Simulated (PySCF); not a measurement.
Compound: C₆H₁₂N (doublet state).
SMILES with atom numbers: `[CH:1]1[CH2:2][CH2:3][CH2:4][CH2:5][NH:6][CH2:7]1` (hydrogens: H8 on C1; H9, H10 on C2; H11, H12 on C3; H13, H14 on C4; H15, H16 on C5; H17 on N6; H18, H19 on C7)

Level of theory: PySCF 2.14.0, UKS B3LYP, pcH-1 on C H N, non-relativistic, mean-field spin-orbit, GIAO. One conformer (not necessarily the lowest) at the GFN2-xTB geometry, without solvent, vibrations or thermal averaging. Couplings are sensitive to structure, and on GFN2-xTB geometries they can be far from those on DFT ones. No stability test was run, so a lower SCF solution isn't excluded.

Problem. Break the g tensor into its mass correction, gauge correction and orbital-Zeeman/spin–orbit terms.

Solution. 
```csv
Δg (ppm),1,2,3
relativistic mass correction,-151,-151,-151
gauge correction,12,46,35
orbital Zeeman/spin–orbit,-21,169,581
total,-160,64,465
```

So g = 2.00216, 2.00238, 2.00278 and g_iso = 2.00244; the tensor is rhombic: the two nearest values differ by 36 % of g3 − g1. 

Problem. What effective moment and Curie constant follow for a powder?

Solution. With the mean of g² = 4.0098 and S(S+1) = 0.75: μ_eff = √(⟨g²⟩S(S+1)) = 1.734 μB and χT = 0.12505·⟨g²⟩·S(S+1) = 0.376 cm³ K/mol (cgs; spin-Hamiltonian part alone).

Problem. What are the electron Larmor frequencies g μB B/h along the three axes at 340 mT?

Solution. 9.5277, 9.5288, 9.5307 GHz for g1, g2 and g3, a range of 3.0 MHz.

Problem. In a frozen sample, at which fields do the three g values resonate at 9.5, 34, 94 and 263 GHz (hyperfine left aside), and which band first spreads them over more than twice a line width of 1.0 mT?

Solution. 
```tsv
band	GHz	B(g3) mT	B(g2) mT	B(g1) mT	spread mT
X	9.5	338.91	338.97	339.01	0.11
Q	34.0	1212.92	1213.17	1213.30	0.38
W	94.0	3353.38	3354.05	3354.42	1.05
J	263.0	9382.32	9384.20	9385.24	2.93
```

The spread grows in proportion to the frequency. J band is the first where it exceeds 2.0 mT.

The Mulliken spin populations are largest on C1 (+1.00), N6 (+0.08), C2 (-0.08) and C7 (-0.07). C1 is the only atom above +0.15. The positive populations add up to 1.20 and the negative ones to -0.20, together 2S = 1. The angles at C1 add up to 359.1°, so it is planar; its axial dipolar tensor and the negative coupling of its proton fit spin in a p orbital normal to that plane.

The HOMO–LUMO gaps are 6.10 eV among the α and 4.58 eV among the β orbitals.

On Arm Neoverse V2, one thread, shared host with 96 logical CPUs at a one-minute load of 66, this took 74 s wall (grids of density and orbitals included) and 1.1 GiB of memory at its peak.
